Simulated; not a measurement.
Input:

Input:
```yaml
crystal:
  periodic: [false, false, false]
  atoms:
    - {symbol: C, position_ang: [1.74811864, -0.38539365, -0.51119614]}
    - {symbol: C, position_ang: [0.80211667, 0.14908907, 0.20962455]}
    - {symbol: C, position_ang: [-0.58517617, 0.47065927, -0.28407148]}
    - {symbol: O, position_ang: [-1.58291502, -0.21187528, 0.46948615]}
    - {symbol: H, position_ang: [2.77260783, -0.70237133, -0.40038184]}
    - {symbol: H, position_ang: [0.97921402, 0.37128839, 1.26660763]}
    - {symbol: H, position_ang: [-0.66322225, 0.24594149, -1.35188006]}
    - {symbol: H, position_ang: [-0.79311591, 1.53284419, -0.14323055]}
    - {symbol: H, position_ang: [-1.42251833, -1.15882855, 0.38685415]}
basis:
  gaussian:
    orbitals: def2-TZVPD
hamiltonian:
  xc: {name: LC-wPBE}
magnetization: {spin_polarized: true, initial_magnetization: 1}
output: {forces: true}
```

Predict the final energy.

-192.38470 Eh (LC-wPBE/def2-TZVPD). The basis has 196 functions.

It need not be the lowest isomer of its formula.
